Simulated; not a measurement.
Charge is removed step by step from the 6p level of the seaborgium ion Sg+, starting from [Rn] 5f14 6d3 7s2. Method: scalar-relativistic Kohn-Sham, r2SCAN, spin-unpolarised, spherical densities, finite nucleus; meta-GGA in the generalised Kohn-Sham scheme; Fermi nuclear charge, rms radius 5.97 fm (estimated from 0.836 A^(1/3) + 0.57 fm); computed with a radial shooting solver on a logarithmic mesh with Libxc functionals.

| removed (e) | E - E(0) (eV) | eigenvalue (eV) | E minus straight line (eV) |
|---|---|---|---|
| 0 | 0.000 | -50.590 | 0.000 |
| 0.25 | 13.006 | -53.633 | -1.176 |
| 0.5 | 26.783 | -56.761 | -1.580 |
| 0.75 | 41.351 | -59.963 | -1.194 |
| 1 | 56.727 | -63.232 | 0.000 |

Removing the whole electron costs 56.727 eV by Delta-SCF, against 50.590 eV from minus the eigenvalue at the starting occupation. Slater's transition state (half an electron removed) gives 56.761 eV. Integrating minus the eigenvalue over the occupation (Janak's theorem) gives 56.811 eV. In this scalar-relativistic scheme the density is built from large components alone, so the theorem holds only approximately. The mean slope of the eigenvalue, de/dn, is 12.6 eV per electron.

Run times: 5 timed runs behind this took 0.22 to 0.23 s of wall time each (median 0.23 s), on one thread (processor not recorded).
